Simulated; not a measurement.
One change: `OC[O][Zn][Br]` becomes `OCO[SiH3]`.

PBE0-D4/def2-TZVP geometries, multiplicity 1. Each molecule was computed in one conformer, which needn't be the lowest.

Scalar relativity is left out up to krypton.

```tsv
property	`OC[O][Zn][Br]`
HOMO–LUMO gap (PBE/def2-TZVPP) / eV	4.42
HOMO energy (PBE/def2-TZVPP) / eV	-6.14
HOMO–LUMO gap (B3LYP/def2-TZVPP) / eV	6.27
HOMO–LUMO gap (PBE0/def2-TZVPP) / eV	6.82
LUMO energy (PBE0/def2-TZVPP) / eV	-0.81
LUMO energy (PBE/def2-TZVPP) / eV	-1.72
```

Problem. Give the same properties after the change, and the shifts. (Best estimate.)

Solution. The program gave:
```tsv
property	`OCO[SiH3]`	shift
HOMO–LUMO gap (PBE/def2-TZVPP) / eV	6.01	1.59
HOMO energy (PBE/def2-TZVPP) / eV	-6.63	-0.49
HOMO–LUMO gap (B3LYP/def2-TZVPP) / eV	7.98	1.71
HOMO–LUMO gap (PBE0/def2-TZVPP) / eV	8.42	1.60
LUMO energy (PBE0/def2-TZVPP) / eV	0.24	1.05
LUMO energy (PBE/def2-TZVPP) / eV	-0.62	1.10
```

With PBE0 the HOMO falls by 0.55 eV and the LUMO rises by 1.05 eV, so the gap widens by about 1.60 eV. PBE moves the HOMO by -0.49 eV and ωB97M-V by -0.59 eV.

B3LYP here is the variant with VWN-RPA as its local correlation; programs differ in this.

Spin–orbit coupling is left out; it splits and shifts lone-pair levels of the heavy atoms by tenths of an eV.

Positive LUMOs are unbound, so they and the gaps depend on the basis.

Wall-clock times of runs on species here (8 to 10 atoms): PBE0-D4/def2-TZVPP single point (2 runs), 3.5 to 6 s each; B97M-V/def2-TZVPP single point (2 runs), 12 to 15 s each; PBE0-D4/def2-TZVP relaxation (2 runs), 27 s to 2.1 min each; PBE0-D4/def2-TZVP vibrational analysis (2 runs), 2.4 to 3.6 min each. They ran on 2 to 4 threads of Arm Neoverse V1. The hosts were shared, and the program was a development build.
